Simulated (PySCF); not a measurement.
Al(Cl)3(NH3) cation (AlCl3H3N), SMILES N.[Cl][Al]([Cl])[Cl] (of its parts, which are bonded in the computed structure), charge +1, multiplicity 2. Atoms are numbered in the order given.

```xyz
8

Al     0.0000     0.0000    -0.1373
Cl    -0.7854     1.8852     0.4727
Cl     2.0253    -0.2624     0.4727
Cl    -1.2399    -1.6228     0.4727
N      0.0000     0.0000    -2.1117
H      0.3423    -0.8835    -2.5136
H      0.5940     0.7382    -2.5136
H     -0.9363     0.1453    -2.5136
```
Charge +1, spin multiplicity 2.

The structure is a stationary point at r2SCAN-D4/def2-SVP. The spin state was assumed, not searched. The isomer is the one that the SMILES or the coordinates give; other isomers of the formula were not compared.

All values below come from PySCF with ωB97X/def2-TZVP.

Atomic charges (e):

| atom | Mulliken | meta-Löwdin | Mulliken spin |
|---|---|---|---|
| Al1 | 0.46 | 0.86 | -0.09 |
| Cl2 | 0.03 | -0.08 | 0.36 |
| Cl3 | 0.03 | -0.08 | 0.36 |
| Cl4 | 0.03 | -0.08 | 0.36 |
| N5 | -0.54 | -0.50 | 0.00 |
| H6 | 0.33 | 0.30 | 0.00 |
| H7 | 0.33 | 0.30 | 0.00 |
| H8 | 0.33 | 0.30 | 0.00 |
